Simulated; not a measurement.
Question: All-electron atom: U+ in [Rn] 5f3 7s2. Method: Dirac Kohn-Sham, PBE, spin-unpolarised, spherical densities, finite nucleus; open shells are shared between the two j in proportion to 2j + 1; Fermi nuclear charge, rms radius 5.8571 fm; computed with a radial shooting solver on a logarithmic mesh with Libxc functionals. Some entries of the table are withheld. Estimate them.

orbital,occ.,eigenvalue (eV),<1/r> (bohr^-1)
1s1/2,2,-115652.9,122.4
2s1/2,2,(1),30.96
2p1/2,2,-20858.26,30.95
2p3/2,4,-17031.59,22.79
3s1/2,2,-5459.906,11.27
3p1/2,2,-5114.154,11.19
3p3/2,4,-4232.532,9.030
3d3/2,4,-3676.503,8.934
3d5/2,6,-3497.560,8.498
4s1/2,2,-1396.428,4.831
4p1/2,2,-1239.647,4.724
4p3/2,4,-1009.831,3.983
4d3/2,4,-757.8639,3.802
4d5/2,6,-715.5783,3.650
4f5/2,6,-384.5341,3.382
4f7/2,8,-373.5196,3.325
5s1/2,2,-315.6422,2.141
5p1/2,2,-254.6693,2.031
5p3/2,4,-200.3744,1.757
5d3/2,4,-110.6773,1.533
5d5/2,6,-102.6247,1.476
6s1/2,2,-54.9184,0.9039
6p1/2,2,-37.2569,0.8010
6p3/2,4,-28.2924,0.6876
5f5/2,1.28571,-11.0185,(2)
5f7/2,1.71429,-10.1705,(3)
7s1/2,2,-9.9017,0.3402

Answer: 
(1) 2s1/2 eigenvalue (eV): -21607.42
(2) 5f5/2 <1/r> (bohr^-1): 0.9314
(3) 5f7/2 <1/r> (bohr^-1): 0.9058

Cost: the calculation behind this took 0.22 s on one thread (processor not recorded).
